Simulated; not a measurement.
Computed with an electronic-structure code on PBE0-D4/def2-TZVP structures; ΔE is electronic, products minus reactants. CCSD(T)/CBS is the MP2 limit (def2-TZVPP, def2-QZVPP) plus CCSD(T) − MP2 in def2-TZVPP, frozen cores. This one scheme is used for every species. Functionals use def2-TZVPP. B3LYP here is the variant with VWN-RPA as its local correlation; programs differ in this. HSE06 is defined as in plane-wave codes. For Ge outer-core shells are correlated without core-valence functions, which leaves a few kJ/mol of doubt a bond. Scalar relativity is left out up to krypton. One conformer a species, not always the lowest.

Reaction (formal exchange of groups at a Ge–C bond): `[F][GeH2][C](F)(F)F` + `BF` → `F[BH][GeH2][F]` + `FC(F)F`

Q: Is it downhill or uphill in electronic energy at CCSD(T)/CBS, and by how much? (Estimate.)

A: The calculation gave: Downhill: ΔE = -27.8 kJ/mol.

Q: What do these levels give: B3LYP-D4, r2SCAN, HSE06, CCSD/def2-SVP, CCSD(T)/def2-SVP, HF/def2-QZVPP? (An estimate is asked.)

A: Computed: B3LYP-D4 -25.2, r2SCAN -27.0, HSE06 -33.8, CCSD/def2-SVP -25.7, CCSD(T)/def2-SVP -24.1, HF/def2-QZVPP -31.5 kJ/mol.

Q: What do rigid-rotor, harmonic-oscillator terms from PBE0-D4/def2-TZVP frequencies (298.15 K, 1 bar) make of the CCSD(T)/CBS value? (An estimate is asked.)

A: the program gave: ΔZPE = +9.9 kJ/mol, ΔH = -19.8 kJ/mol, ΔS = 4 J/(mol·K), ΔG = -21.0 kJ/mol. Modes under 50 cm⁻¹ make the entropy rough.

Largest T1 diagnostic among the species: 0.013.

At CCSD(T), def2-SVP lies +3.7 kJ/mol from the extrapolated value and def2-TZVPP +0.0 kJ/mol. In def2-TZVPP, CCSD(T) changes the Hartree–Fock value by +4.3 kJ/mol (the triples alone add +1.7 kJ/mol) and MP2 changes it by +6.8 kJ/mol. The D4 term adds +3.1 kJ/mol with B3LYP and +1.7 kJ/mol with PBE0; it sums over pairs of atoms, weighted by their polarisabilities, and B3LYP, whose exchange is more repulsive, gets the larger term.

Wall times of runs on species here (4 to 8 atoms): PBE0-D4/def2-TZVPP single point (4 runs), 0.3 to 3.3 s each; B3LYP-D4/def2-TZVPP single point (4 runs), 0.45 to 4.2 s each; PBE0-D4/def2-TZVP relaxation (4 runs), 1.9 to 29 s each; MP2/def2-QZVPP single point (2 runs), 20 s each; CCSD(T)/def2-TZVPP single point (4 runs), 0.8 s to 4.4 min each; PBE0-D4/def2-TZVP vibrational analysis (4 runs), 2.1 s to 2.3 min each. They ran on 2 to 4 threads of Arm Neoverse V1 or Arm Neoverse V2 (where recorded). Some hosts were shared, so the times are rough. The program was a development build.
